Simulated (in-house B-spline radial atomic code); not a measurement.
No3+: [Rn] (5f5/2)4 (5f7/2)8 (10g7/2)1 (an excited or competing configuration)

Computed with a B-spline radial code for spherical atoms: Dirac-Hartree-Fock, average of the jj configuration, Fermi nucleus of rms radius 5.89892 fm.

Z_r = [3n² - l(l+1)]/(2<r>); Z_e = n√(-2ε); the last column is Slater's effective charge. Values are occupation-weighted means over j. An effective charge above Z reflects the relativistic contraction of the inner shells.

| shell | electrons | ε (eV) | <r> (bohr) | Z_r | Z_e | Slater |
| --- | --- | --- | --- | --- | --- | --- |
| 1s | 2 | -150440 | 0.01162 | 129.09 | 105.15 | 101.70 |
| 2s | 2 | -29516 | 0.04783 | 125.45 | 93.15 | 97.85 |
| 2p | 6 | -24223 | 0.04588 | 108.99 | 84.39 | 97.85 |
| 3s | 2 | -7817.2 | 0.1252 | 107.79 | 71.91 | 90.75 |
| 3p | 6 | -6341.1 | 0.1308 | 95.59 | 64.77 | 90.75 |
| 3d | 10 | -4968.5 | 0.1217 | 86.26 | 57.33 | 80.85 |
| 4s | 2 | -2190.2 | 0.2699 | 88.92 | 50.75 | 74.25 |
| 4p | 6 | -1696.1 | 0.2922 | 78.72 | 44.66 | 74.25 |
| 4d | 10 | -1181.9 | 0.3049 | 68.87 | 37.28 | 62.85 |
| 4f | 14 | -710.47 | 0.2944 | 61.14 | 28.91 | 51.45 |
| 5s | 2 | -562.27 | 0.5498 | 68.21 | 32.14 | 44.35 |
| 5p | 6 | -398.61 | 0.6179 | 59.07 | 27.06 | 44.35 |
| 5d | 10 | -218.74 | 0.718 | 48.05 | 20.05 | 30.85 |
| 6s | 2 | -122.07 | 1.196 | 45.16 | 17.97 | 14.05 |
| 6p | 6 | -77.706 | 1.449 | 36.57 | 14.34 | 14.05 |
| 5f | 12 | -61.778 | 0.9684 | 32.53 | 10.65 | 20.15 |
| 10g | 1 | -2.1832 | 34.87 | 4.02 | 4.01 | - |

The least bound orbital is 10g7/2 at -2.183 eV, and it is also the most diffuse (<r> = 34.87 bohr).

For the 1s electron the small component carries 16.3 % of the norm, the zero-frequency Breit interaction raises the level by 739.2 eV, self-energy by 541.2 eV, and vacuum polarisation lowers it by 159.3 eV.

The density falls to 0.001 bohr⁻³ at 3.118 bohr; Σ<r²> = 1412.1 bohr² gives, by the non-relativistic formula and without the paramagnetism of open shells, a Langevin diamagnetic susceptibility of -1118×10⁻⁶ cm³/mol.

Run time: the calculation behind this took 5.8 s on one thread (processor not recorded).
